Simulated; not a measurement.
A set of 12 reactions (substitution), with CCSD(T)/CBS values in kJ/mol:

```csv
reaction,ΔE
`CC(C)CC(C)C` + HCl → `CC(C)CCl` + `CCC`,20.4
`C=CCC(F)Cl` + `[SiH3]CS` → `C=CSC[SiH3]` + `CC(F)Cl`,-2.8
`CCC1=NC1` + `CC(N)=O` → `CNC(C)=O` + `CC1=NC1`,21.1
`CCCC(C)CC` + `NB(F)S` → `CSB(N)F` + `CCCC(C)C`,10.5
`FC(F)Br` + H–F → `FC(F)F` + HBr,-30.6
`NBCBr` + HI → `BrCI` + `BN`,71.1
`C=C[O][AlH][OH]` + H₂S → `C=CS` + `[OH][AlH][OH]`,-22.6
`C[SiH](O)CS` + `N=CBO` → `OB/C=N/CS` + `C[SiH2]O`,67.1
`OC(F)(F)Cl` + CH₃NH₂ → `CNC(O)(F)F` + HCl,-64.4
`O[C@H](S)[C@@H]1CO1` + `[OH][GeH3]` → `[GeH3][O]C1CO1` + `OCS`,53.8
`C#CC#C` + CH₃NH₂ → `C#CNC` + `C#C`,50.1
`ClCCCCCl` + H₂Te → `ClC[TeH]` + `CCCCl`,14.8
```

Calculated with an electronic-structure code (gas phase, PBE0-D4/def2-TZVP geometries, no zero-point term in ΔE). CCSD(T)/CBS is the MP2 limit (def2-TZVPP, def2-QZVPP) plus CCSD(T) − MP2 in def2-TZVPP, frozen cores. This one scheme is used for every species. DFT in def2-TZVPP. B3LYP here is the variant with VWN-RPA as its local correlation; programs differ in this. Elements past krypton have def2 core potentials. For Br, Ge, I, Te outer-core shells are correlated without core-valence functions, which leaves a few kJ/mol of doubt a bond. Scalar relativity is left out up to krypton. One conformer a species, not always the lowest.

Task: Give the mean, mean absolute and largest difference (level minus CCSD(T)/CBS, kJ/mol) for: PBE0-D4, B3LYP-D4, ωB97X-V, B2PLYP, PBE, r2SCAN, PBE0, B3LYP, HF/def2-TZVPP, MP2/def2-TZVPP, CCSD/def2-TZVPP, HF/CBS(def2), MP2/CBS(def2), CCSD/CBS(def2). (An estimate is asked.)

Result: Computed: 
| level | mean | mean absolute | largest |
| --- | --- | --- | --- |
| PBE0-D4 | -0.6 | 4.2 | 7.2 |
| B3LYP-D4 | -2.2 | 5.1 | -10.2 |
| ωB97X-V | -1.6 | 5.3 | -12.1 |
| B2PLYP | -2.6 | 4.8 | -11.7 |
| PBE | -2.7 | 6.8 | -16.4 |
| r2SCAN | -1.4 | 6.0 | -9.8 |
| PBE0 | -1.9 | 5.5 | -12.7 |
| B3LYP | -4.3 | 7.7 | -20.2 |
| HF/def2-TZVPP | -6.1 | 13.1 | -34.5 |
| MP2/def2-TZVPP | 0.7 | 2.4 | 6.3 |
| CCSD/def2-TZVPP | 0.0 | 5.0 | -12.2 |
| HF/CBS(def2) | -6.3 | 13.0 | -34.1 |
| MP2/CBS(def2) | 0.2 | 4.3 | 7.9 |
| CCSD/CBS(def2) | -0.4 | 2.0 | -3.9 |

The largest T1 diagnostic in the set is 0.014, for `CC(N)=O` (customary mark 0.02).

CCSD(T)/CBS is a level of theory with its own doubt, and the functionals carry their triple-zeta basis error, so these figures describe this set and don't rank the functionals.

Wall times of runs on species here (2 to 23 atoms): PBE0-D4/def2-TZVPP single point (46 runs), 0.15 to 12 s each on 2 to 4 threads, plus one NVIDIA H100 GPU for 4 of the runs; wB97X-V/def2-TZVPP single point (46 runs), 0.4 to 15 s each on 2 to 4 threads, plus one NVIDIA H100 GPU for 4 of the runs; MP2/def2-QZVPP single point (31 runs), 4.2 to 49 s each on 2 to 4 threads, plus one NVIDIA H100 GPU for 4 of the runs; PBE0-D4/def2-TZVP vibrational analysis (34 runs), 1.2 s to 5 min each on 2 to 4 threads, plus one NVIDIA H100 GPU for one of the runs. They ran on various AMD EPYC, Arm Neoverse and Intel Xeon processors (where recorded). Some hosts and some GPUs were shared, and the program was a development build.
